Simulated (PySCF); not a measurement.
NICS in rings of unrelated molecules.

NICS = −σ at a ghost point: NICS(0) at the centroid of the ring atoms, NICS(1) 1 Å to either side along the normal of their mean plane, zz for the tensor component along that normal. Level: GIAO PBE0/pcSseg-1 (PySCF, non-relativistic, gas phase) on the GFN2-xTB geometries, one conformer each. Atom numbers follow the mapped SMILES.

Task: Order these rings by mean NICS(1)zz, lowest (most negative) first (ppm).
A. ring C4–C5–P6–C7–S8 in `[CH3:1][N:2]([CH3:3])[c:4]1[cH:5][p:6][cH:7][s:8]1`
B. ring C2–C4–C7 in `[CH3:1][C:2]1([CH3:3])[C:4]([CH3:5])([CH3:6])[C:7]1([F:8])[F:9]`
C. ring C4–C5–C6–C11–O12 in `[O:1]=[C:2]([Cl:3])[c:4]1[cH:5][c:6]([C:7]([F:8])([F:9])[F:10])[cH:11][o:12]1`
D. ring C4–C5–C6–C8–C10 in `[O:1]=[C:2]([O-:3])[C:4]1=[CH:5][C:6]([F:7])=[C:8]([F:9])[CH2:10]1` (charge -1)
E. ring C5–C6–C7–O8–C9 in `[F:1][C:2]([F:3])([F:4])[c:5]1[cH:6][cH:7][o:8][c:9]1[SiH3:10]`
F. ring C2–C3–Si4–Si5–C9 in `[F:1][C@@H:2]1[CH2:3][SiH2:4][Si@@:5]([F:6])([NH:7][SiH3:8])[CH2:9]1`
G. ring C5–O6–C7–S8–C9–O10 in `[CH3:1][CH2:2][C@@H:3]1[CH2:4][C@H:5]2[O:6][CH2:7][S:8][C@@H:9]1[O:10]2`

Result: E (-27.0), C (-24.5), A (-21.7), B (-12.7), D (-6.8), F (0.5), G (1.7).

```
                             SMILES                                                     ring  NICS(0)  NICS(1)  NICS(1)zz  HOMA  rms pucker (Å)  ring atoms with four or more neighbours
              FC(F)(F)c1ccoc1[SiH3]        5-membered ring with O; formal bonds all aromatic    -12.1    -10.8      -27.0  0.54            0.00                                        0
           O=C(Cl)c1cc(C(F)(F)F)co1        5-membered ring with O; formal bonds all aromatic    -12.0    -10.4      -24.5  0.64            0.00                                        0
                       CN(C)c1cpcs1  5-membered ring with P and S; formal bonds all aromatic    -10.7    -10.0      -21.7  0.77            0.01                                        0
                CC1(C)C(C)(C)C1(F)F           3-membered carbocycle; formal bonds all single    -34.7     -6.5      -12.7     –            0.00                                        3
           O=C([O-])C1=CC(F)=C(F)C1   5-membered carbocycle; formal bonds 2 double, 3 single     -7.6     -5.1       -6.8     –            0.00                                        1
F[C@@H]1C[SiH2][Si@@](F)(N[SiH3])C1       5-membered ring with 2 Si; formal bonds all single     -4.0     -3.3        0.5     –            0.21                                        5
       CC[C@@H]1C[C@H]2OCS[C@@H]1O2  6-membered ring with 2 O and S; formal bonds all single     -3.2     -2.6        1.7     –            0.27                                        3
```

NICS(0) gives another order. The isotropic NICS(1) gives the same order. HOMA uses Krygowski's 1993 parameters; it is left out where a ring has a four-coordinate atom, a triple bond, no multiple bond or a kind of bond without parameters. NICS(1) and NICS(1)zz are means over the two faces.

Run times: 7 timed runs behind this (PBE0/pcSseg-1 NMR shielding; inputs of 13 to 22 atoms) needed 29 to 74 s of wall time each (median 57 s), on one thread of Arm Neoverse V1 or Intel Xeon Platinum 8488C (where recorded). Some machines were shared with other jobs.
